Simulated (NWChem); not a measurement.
```csv
,SMILES,formula,geometry optimised at
A,C=C1O[SiH](F)O1,C2H3FO2Si,PBE-D3(BJ)/def2-SVP
B,[O]([AlH2])C,CH5AlO,PBE0/def2-SVP
C,C(#N)[C@@H](F)[SiH3],C2H4FNSi,PBE0/def2-SVP
D,[Br][TiH3],TiH3Br,PBE0/def2-SVP
```

Question: Rank by dipole moment, lowest first, as NWChem gives it at OLYP/def2-SVP. Flexible species stand in one conformer each, which need not be the lowest.

Answer: D (0.18 D), B (0.93 D), A (1.57 D), C (3.21 D)
